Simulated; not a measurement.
The numbers below are computed, except where a source is named.
The actinium ion Ac2+, 87 electrons, occupied as [Rn] 6d0.5 7s0.5 (fractional occupations, a model configuration). Level of theory: Dirac Kohn-Sham, BLYP, spin-unpolarised, spherical densities, finite nucleus; open shells fill j = l - 1/2 first; Fermi nuclear charge, rms radius 5.6697 fm (a radial shooting solver on a logarithmic mesh with Libxc functionals).

Unscreened Slater integrals over Kohn-Sham orbitals (hartree). Large and small components are both included. Empty in this configuration: 6d5/2.

\begin{tabular}{lr}
integral & value \\ \hline
F0(6d3/2,6d3/2) & 0.31048 \\
F2(6d3/2,6d3/2) & 0.16616 \\
F0(6d3/2,7s1/2) & 0.26496 \\
G2(6d3/2,7s1/2) & 0.097832 \\
F0(6d3/2,6p3/2) & 0.35724 \\
F2(6d3/2,6p3/2) & 0.17363 \\
G1(6d3/2,6p3/2) & 0.19485 \\
G3(6d3/2,6p3/2) & 0.12208 \\
F0(6d3/2,6p1/2) & 0.36748 \\
G1(6d3/2,6p1/2) & 0.15651 \\
F0(6d3/2,6d5/2) & 0.30511 \\
F2(6d3/2,6d5/2) & 0.16318 \\
G2(6d3/2,6d5/2) & 0.16291 \\
G4(6d3/2,6d5/2) & 0.10899 \\
F0(7s1/2,7s1/2) & 0.24033 \\
F0(7s1/2,6p3/2) & 0.28766 \\
G1(7s1/2,6p3/2) & 0.036892 \\
F0(7s1/2,6p1/2) & 0.29269 \\
G1(7s1/2,6p1/2) & 0.024107 \\
F0(7s1/2,6d5/2) & 0.26215 \\
G2(7s1/2,6d5/2) & 0.10326 \\
F0(6p3/2,6p3/2) & 0.44562 \\
F2(6p3/2,6p3/2) & 0.24395 \\
F0(6p3/2,6p1/2) & 0.47012 \\
G2(6p3/2,6p1/2) & 0.24539 \\
F0(6p3/2,6d5/2) & 0.34829 \\
F2(6p3/2,6d5/2) & 0.16537 \\
G1(6p3/2,6d5/2) & 0.17854 \\
G3(6p3/2,6d5/2) & 0.11223 \\
F0(6p1/2,6p1/2) & 0.50120 \\
F0(6p1/2,6d5/2) & 0.35752 \\
G3(6p1/2,6d5/2) & 0.089140 \\
F0(6d5/2,6d5/2) & 0.30007 \\
F2(6d5/2,6d5/2) & 0.16075 \\
F4(6d5/2,6d5/2) & 0.10755 \\
\end{tabular}

Time and hardware: the run behind this took 0.2 s (wall time) on one thread (processor not recorded).
